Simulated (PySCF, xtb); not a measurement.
Ga(F)(OH)2(OH2) (FGaH₄O₃), SMILES O.[F][Ga]([OH])[OH] (of its parts, which are bonded in the computed structure), neutral, multiplicity 1.

xtb with GFN2-xTB at its own geometry gives an orbital gap of 5.82 eV and a dipole moment of 3.04 D.

The structure is a stationary point at B3LYP-D3(BJ)/def2-SVP. One conformer was computed; it need not be the lowest.

Question: What does PBE/def2-TZVP (PySCF) give? (The exact figures need the calculation; the answer reports its results.)

Answer: gap 5.41 eV (levels -6.92 and -1.51 eV), dipole 2.14 D.
